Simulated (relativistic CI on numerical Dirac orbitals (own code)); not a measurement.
## Forbidden lines of Pa XLVIII

Method of calculation: Dirac-Coulomb-Breit CI, orbitals from a KLI potential per configuration, model QED, unscaled Slater integrals (own radial code, finite nucleus).

CI space (outside the closed core [Ar] 3d10): 4s²4p⁶4d⁸, 4s²4p⁶4d⁷4f, 4s²4p⁵4d⁹, 4s²4p⁵4d⁸4f, 4s4p⁶4d⁹, 4s4p⁶4d⁸4f, 4s²4p⁶4d⁷5s, 4s²4p⁶4d⁶4f5s, 4s²4p⁶4d⁷5p, 4s²4p⁵4d⁸5s, 4s²4p⁶4d⁷5f, 4p⁶4d⁹4f, 4s²4p⁶4d⁶5s5p, 4s4p⁶4d⁷4f5s, 4s²4p⁵4d⁸5d, 4s²4p⁶4d⁷6p, 4s4p⁶4d⁸5p, 4s²4p⁶4d⁷6f, 4s²4p⁵4d⁸5g, 4p⁶4d⁹5p, 4s²4p⁵4d⁸6s, 4p⁶4d⁸4f5s, 4s²4p⁶4d⁷7p, 4p⁶4d¹⁰, 4p⁵4d¹⁰4f, 4p⁶4d⁹5s, 4p⁵4d¹⁰5s, 4p⁵4d⁹4f5s. Double excitations out of closed p, d and f shells are left out; levels of such configurations are missing from the list, as are those of other unlisted configurations, and high levels can miss mixing partners. These lack a partner that the ground configuration has and come out too high: 4s²4p⁵4d⁸5d, 4s²4p⁵4d⁸5g, 4s²4p⁵4d⁸6s.

```
λ vac (nm)                  Lower                   Upper  Type   A (s⁻¹)        gf  Branching (%)
    4.2723      4s²4p⁶4d⁸ ³F4 [1]   4s²4p⁶4d⁷4f ³H°6 [24]    M2  1.35e+05  4.81e-07           88.9
    4.2909      4s²4p⁶4d⁸ ¹G4 [7]   4s²4p⁶4d⁷4f ¹I°6 [98]    M2  9.73e+04  3.49e-07           16.0
    20.258  4s²4p⁶4d⁷4f ⁵G°5 [11]   4s²4p⁶4d⁷4f ³H°6 [70]    M1  1.08e+05  8.65e-06           23.2
    20.287      4s²4p⁶4d⁸ ³P1 [6]       4s²4p⁶4d⁸ ³P0 [9]    M1  3.25e+06  2.00e-05           99.6
    21.076      4s²4p⁶4d⁸ ³F4 [1]       4s²4p⁶4d⁸ ¹G4 [7]    M1  4.51e+05  2.70e-05           99.4
    21.262  4s²4p⁶4d⁷4f ⁵H°7 [31]  4s²4p⁶4d⁷4f ³H°6 [106]    M1  3.50e+05  3.09e-05           49.5
    21.537  4s²4p⁶4d⁷4f ³H°6 [24]   4s²4p⁶4d⁷4f ¹I°6 [98]    M1  2.60e+05  2.35e-05           42.9
    21.781  4s²4p⁶4d⁷4f ³I°7 [16]   4s²4p⁶4d⁷4f ³H°6 [70]    M1  1.58e+05  1.46e-05           33.8
    22.060  4s²4p⁶4d⁷4f ⁵I°8 [27]   4s²4p⁶4d⁷4f ³I°7 [97]    M1  2.08e+05  2.27e-05           21.8
    22.461  4s²4p⁶4d⁷4f ⁵H°7 [31]  4s²4p⁶4d⁷4f ³I°6 [101]    M1  5.74e+05  5.64e-05           49.8
    22.591      4s²4p⁶4d⁸ ³F3 [4]       4s²4p⁶4d⁸ ³F2 [8]    M1  1.90e+06  7.28e-05           75.8
    23.017  4s²4p⁶4d⁷4f ⁵H°7 [31]   4s²4p⁶4d⁷4f ³I°7 [97]    M1  5.40e+05  6.43e-05           56.8
    23.159      4s²4p⁶4d⁸ ¹D2 [2]       4s²4p⁶4d⁸ ³P1 [6]    M1  7.65e+05  1.84e-05           69.6
    23.456  4s²4p⁶4d⁷4f ⁵I°8 [27]   4s²4p⁶4d⁷4f ⁵I°8 [86]    M1  8.47e+05  1.19e-04           93.3
    23.470  4s²4p⁶4d⁷4f ³H°6 [15]   4s²4p⁶4d⁷4f ³K°6 [61]    M1  4.89e+05  5.25e-05           60.0
    23.786  4s²4p⁶4d⁷4f ⁵I°8 [27]   4s²4p⁶4d⁷4f ³I°7 [85]    M1  8.68e+05  1.10e-04           73.0
    23.900  4s²4p⁶4d⁷4f ³I°7 [16]   4s²4p⁶4d⁷4f ³K°6 [61]    M1  2.30e+05  2.56e-05           28.2
    24.135  4s²4p⁶4d⁷4f ³I°7 [16]   4s²4p⁶4d⁷4f ³L°7 [59]    M1  7.47e+05  9.79e-05           95.6
    24.275      4s²4p⁶4d⁸ ¹D2 [2]       4s²4p⁶4d⁸ ³P2 [5]    M1  9.19e+05  4.06e-05           99.5
    24.425      4s²4p⁶4d⁸ ³F4 [1]       4s²4p⁶4d⁸ ³F3 [4]    M1  1.50e+06  9.42e-05           93.2
    24.583  4s²4p⁶4d⁷4f ³H°6 [15]   4s²4p⁶4d⁷4f ⁵I°6 [54]    M1  2.95e+05  3.48e-05           18.7
    24.768  4s²4p⁶4d⁷4f ⁵I°8 [27]   4s²4p⁶4d⁷4f ³K°7 [78]    M1  4.10e+05  5.65e-05           51.7
    25.006      4s²4p⁶4d⁸ ³P2 [5]       4s²4p⁶4d⁸ ³F2 [8]    M1  5.54e+05  2.60e-05           22.1
    25.055  4s²4p⁶4d⁷4f ³I°7 [16]   4s²4p⁶4d⁷4f ⁵I°6 [54]    M1  1.12e+06  1.37e-04           70.8
    25.591  4s²4p⁶4d⁷4f ³H°6 [24]   4s²4p⁶4d⁷4f ⁵H°6 [72]    M1  3.67e+05  4.69e-05           34.9
    25.981  4s²4p⁶4d⁷4f ⁵H°7 [31]   4s²4p⁶4d⁷4f ³K°7 [78]    M1  2.26e+05  3.44e-05           28.6
    27.085      4s²4p⁶4d⁸ ¹D2 [2]       4s²4p⁶4d⁸ ³F3 [4]    M1  1.10e+05  8.47e-06            6.8
    27.620  4s²4p⁶4d⁷4f ⁵H°7 [31]   4s²4p⁶4d⁷4f ⁵H°6 [72]    M1  3.90e+05  5.80e-05           37.1
    27.726  4s²4p⁶4d⁷4f ³H°6 [35]  4s²4p⁶4d⁷4f ³I°6 [101]    M1  3.09e+05  4.63e-05           26.8
    29.769      4s²4p⁶4d⁸ ¹S0 [3]       4s²4p⁶4d⁸ ³P1 [6]    M1  3.32e+05  1.32e-05           30.2
```

Terms are leading LS components. Brackets give the number of a level in order of energy, since labels repeat. The list gives strong lines, with weight on those to low levels, among the lowest 400 of 5120 levels, so that lines to higher ones, which can be the strongest, are missing. Levels whose partners in the same complex of configurations lie outside the list can be far off, and so can their lines. Rates are taken at the computed energies, electric ones in the length gauge.

At this charge energies of transitions that change n are usually good to better than 1 %, and those within a shell (Δn = 0) to a few per cent.

LS names give the leading component of a level, which can be under half, so a name can repeat, a term be missing and a line seem to break the LS rules.

The run behind this needed 5.4 s (wall time) on one thread of Arm Neoverse V2. The host was shared with other jobs.
